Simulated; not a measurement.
C$_{2}$H$_{8}$BN, SMILES `BN(C)C` at its PBE0-D4/def2-TZVP geometry, where that method's forces vanish. Charge 0, multiplicity 1.

```xyz
12

B     0.7771   -1.2404   -0.5947
N     0.0960   -0.1532   -0.0735
C    -1.3405   -0.1124    0.0797
C     0.7491    1.0563    0.3728
H     1.9702   -1.1878   -0.6854
H     0.1543   -2.2033   -0.9402
H    -1.6171    0.0339    1.1304
H    -1.7765   -1.0459   -0.2714
H    -1.7708    0.7168   -0.4939
H     0.5440    1.2422    1.4335
H     1.8250    0.9686    0.2333
H     0.3891    1.9250   -0.1906
```

**Question.** What forces (eV/Å) does ωB97M-V/def2-TZVPP give on these atoms? (Estimate.)

**Answer.** Computed: 
```
B1   0.084 -0.135 -0.065
N2   0.105 -0.168 -0.080
C3  -0.315  0.016  0.036
C4   0.137  0.269  0.100
H5  -0.134 -0.003  0.011
H6   0.067  0.109  0.040
H7   0.028 -0.014 -0.085
H8   0.025  0.076  0.030
H9   0.040 -0.069  0.044
H10  0.016 -0.021 -0.087
H11 -0.083  0.015  0.014
H12  0.029 -0.075  0.043
```

Wall times of runs on this molecule (12 atoms): PBE0-D4/def2-TZVPP single point, 6 s; B97M-V/def2-TZVPP single point, 20 s; wB97M-V/def2-TZVPP single point, 23 s; PBE0-D4/def2-TZVP relaxation, 36 s; PBE0-D4/def2-TZVP vibrational analysis, 5 min. They ran on 2 threads (processor not recorded). The program was a development build.
